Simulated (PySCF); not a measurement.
Highest harmonic wavenumber (cm⁻¹) of eight silicon and germanium compounds: PBE-D3(BJ) beside PBE0-D3(BJ), computed with PySCF for isolated molecules in the bases named; differences from unrounded values. The eight are the first of their class met in an unordered collection, after screening for sound electronic states; none was chosen by its value. Each level has its own optimised geometry.

```csv
molecule,basis,PBE0-D3(BJ),PBE-D3(BJ),difference
"CH3FO2Si, SMILES O=C(O)[SiH2]F",def2-SVP,3735,3537,-199
"C₃H₆FNSi, SMILES [SiH2]([C@@H](N)C#C)F",def2-SVP,3621,3480,-141
"C2H10GeSi, SMILES C[SiH](C)[GeH3]",def2-SVP,3166,3079,-87
"CH₅Cl₂NSi, SMILES C[Si](N)(Cl)Cl",def2-SVP,3707,3575,-133
"CH₇ClFNSi₂, SMILES C[Si@](F)(Cl)N[SiH3]",def2-SVP,3607,3494,-113
"C₂H₇ClO₂Si, SMILES O[Si@@H](CCO)Cl",def2-SVP,3931,3762,-169
"C₃H₈O₂Si, SMILES C[SiH2]OC(C)=O",def2-SVP,3218,3127,-91
"C2H4BClO2Si, SMILES OB(O)C#C[SiH2]Cl",def2-SVP,3941,3775,-167
```

PBE-D3(BJ) lies below PBE0-D3(BJ) in 8 and above it in 0 of the eight; the mean signed difference is -138 and the largest -199 cm⁻¹.
